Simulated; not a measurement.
A nudged elastic band was laid between two geometries of GaH$_{7}$OSi (10 atoms, charge 0, multiplicity 1).

The calculation used an electronic-structure code, RKS B3LYP-D4/def2-SVP.

| Item | Value |
| --- | --- |
| movable images | 5 |
| climbing image | yes |
| spring | 5.0 eV/Å² |
| optimiser | quadratic models (default) |
| start path | through a guess of the saddle point |
| force threshold | 0.05 eV/Å |
| iteration limit | 60 |
| end points | relaxed |

Image 0:

```xyz
10
Properties=species:S:1:pos:R:3
Ga -0.123 0.112 0.121
H 0.001 0.656 1.603
H 1.084 0.306 -0.875
H -1.573 -0.118 -0.479
O 0.183 -1.977 0.673
Si -0.664 -3.276 -0.051
H 0.019 -4.534 0.358
H -2.077 -3.291 0.410
H -0.560 -3.042 -1.508
H 0.440 -2.059 1.602
```

Image 6:

```xyz
10
Properties=species:S:1:pos:R:3
Ga 0.264 -0.323 -0.467
H -0.544 0.216 2.113
H 1.640 0.374 -0.233
H -1.094 0.277 -0.965
O 0.295 -2.097 -0.177
Si -0.644 -3.458 -0.141
H 0.151 -4.632 -0.604
H -1.114 -3.728 1.254
H -1.848 -3.324 -1.019
H -0.375 -0.528 2.093
```

Which bonds break or form, and what moves?

Bonds broken: Ga1–H2, O5–H10. Bonds formed: H2–H10. GaH7OSi becomes GaH5OSi + H2.

Give the energies along the band, and the barrier.

The forces met the threshold. The highest image is number 3 of 0 to 6, 19.7 kcal/mol above the first end and 21.6 kcal/mol above the last; the last end lies 1.8 kcal/mol below the first. A vibrational analysis at the climbing image gives one clearly imaginary mode, 1250i cm⁻¹: a first-order saddle point. The orbitals stay closed-shell, which can raise the energy where a bond breaks towards radicals; this wasn't checked here.

```
image  path coordinate (Å)  energy (kcal/mol)  Ga1–H2 (Å)  O5–H10 (Å)  H2–H10 (Å)
    0                 0.00                0.0        1.58        0.97        2.75
    1                 0.74                0.4        1.59        0.97        2.55
    2                 1.49                3.2        1.61        0.97        1.91
    3                 2.23               19.7        1.82        1.27        1.02
    4                 3.25               -0.4        2.47        2.30        0.77
    5                 4.28               -1.7        2.72        2.82        0.76
    6                 5.30               -1.8        2.76        2.84        0.76
```

What is the geometry of the highest image?


```xyz
10
Properties=species:S:1:pos:R:3
Ga 0.005 0.019 -0.080
H 0.053 -0.225 1.724
H 1.406 0.506 -0.558
H -1.434 0.465 -0.492
O 0.053 -1.933 0.340
Si -0.682 -3.391 -0.024
H 0.252 -4.516 0.263
H -1.921 -3.571 0.789
H -1.043 -3.401 -1.472
H 0.042 -1.176 1.363
```

What are the harmonic wavenumbers there?

1250i, 40, 66, 134, 382, 473, 569, 688, 713, 726, 745, 880, 951, 954, 963, 1011, 1216, 1727, 1804, 1989, 2006, 2212, 2216, 2227 cm⁻¹.

Run time: 2.5 min on 2 threads of Arm Neoverse V2, with other jobs on the host, peak memory 0.21 GiB.
